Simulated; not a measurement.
`BN(B)[SiH2]F` + `C1[SiH2][SiH2][SiH2]1` → `B[SiH]1C[SiH2][SiH2]1` + `BN[SiH2]F`  (formal exchange of groups at a B–N bond)

Program: an electronic-structure code. Geometries: PBE0-D4/def2-TZVP. ΔE: electronic, gas phase. CCSD(T)/CBS is the MP2 limit (def2-TZVPP, def2-QZVPP) plus CCSD(T) − MP2 in def2-TZVPP, frozen cores. DFT in def2-TZVPP. B3LYP here is the variant with VWN-RPA as its local correlation; programs differ in this. Each species was taken in one conformer, which may not be the lowest.

`BN(B)[SiH2]F`:

Cartesian coordinates in Å:
```
B -1.297 -0.718 0.570
N -0.078 -0.031 0.274
B 0.601 0.725 1.281
Si 0.547 -0.051 -1.359
F -0.087 1.165 -2.174
H -1.729 -0.690 1.683
H -1.864 -1.309 -0.304
H 1.597 1.324 0.991
H 0.163 0.747 2.391
H 2.011 0.141 -1.327
H 0.138 -1.303 -2.026
```

`C1[SiH2][SiH2][SiH2]1`:

Z-matrix (Å, degrees):
```
Si
Si 1 2.349
Si 1 2.847 2 52.7
C 1 1.898 2 89.2 3 -21.2
H 1 1.489 2 121.7 3 -141.3
H 1 1.490 2 110.4 3 90.0
H 2 1.490 1 112.3 3 108.2
H 2 1.486 1 122.0 3 -118.4
H 3 1.489 1 147.8 2 -91.6
H 3 1.490 1 102.2 2 106.5
H 4 1.091 1 116.8 2 150.9
H 4 1.096 1 108.5 2 -86.4
```

`B[SiH]1C[SiH2][SiH2]1`:

```xyz
14

B    -1.093   -1.371   -1.078
Si   -1.366   -0.036    0.250
C    -0.607    1.665    0.279
Si    1.151    1.011    0.616
Si    0.895   -1.194   -0.275
H    -1.527   -2.452   -0.798
H    -0.947   -1.033   -2.219
H    -1.528   -0.450    1.678
H    -0.982    2.325    1.061
H    -0.658    2.160   -0.692
H     2.183    1.815   -0.094
H     1.423    1.033    2.076
H     1.734   -1.238   -1.499
H     1.322   -2.235    0.694
```

`BN[SiH2]F`:

Z-matrix (Å, degrees):
```
Si
N 1 1.727
F 1 1.598 2 110.7
H 1 1.480 2 109.5 3 -116.8
H 1 1.475 2 108.4 3 118.5
B 2 1.404 1 125.5 3 -100.6
H 2 1.011 1 117.4 3 78.3
H 6 1.197 2 118.6 1 -0.9
H 6 1.196 2 119.8 1 179.4
```

Q: Is it downhill or uphill in electronic energy at CCSD(T)/CBS, and by how much? (An estimate is asked.)

A: The calculation gave: Uphill: ΔE = +78.1 kJ/mol.

Q: What do these levels give: B3LYP-D4, ωB97M-V, MP2/def2-TZVPP, CCSD/def2-TZVPP, SCS-MP2/def2-QZVPP, HF/CBS(def2)? (Best estimate.)

A: The calculation gave: B3LYP-D4 78.8, ωB97M-V 73.3, MP2/def2-TZVPP 75.4, CCSD/def2-TZVPP 91.1, SCS-MP2/def2-QZVPP 90.1, HF/CBS(def2) 153.2 kJ/mol.

Largest T1 diagnostic among the species: 0.014.

From PBE to PBE0 (25 % exact exchange), in def2-TZVPP and without D4, ΔE moves by +17.1 kJ/mol. In def2-TZVPP, CCSD(T) changes the Hartree–Fock value by −73.0 kJ/mol (the triples alone add −11.7 kJ/mol) and MP2 changes it by −77.0 kJ/mol.

Wall-clock times of runs on species here (9 to 14 atoms): PBE0-D4/def2-TZVPP single point (4 runs), 2.3 to 4.3 s each; B3LYP-D4/def2-TZVPP single point (4 runs), 3.7 to 7 s each; wB97M-V/def2-TZVPP single point (4 runs), 11 to 16 s each; MP2/def2-QZVPP single point (4 runs), 18 to 33 s each; CCSD(T)/def2-TZVPP single point (4 runs), 65 s to 12 min each; PBE0-D4/def2-TZVP vibrational analysis (3 runs), 92 s to 2.1 min each. They ran on 2 to 4 threads of Arm Neoverse V2. The hosts were shared, and the program was a development build.
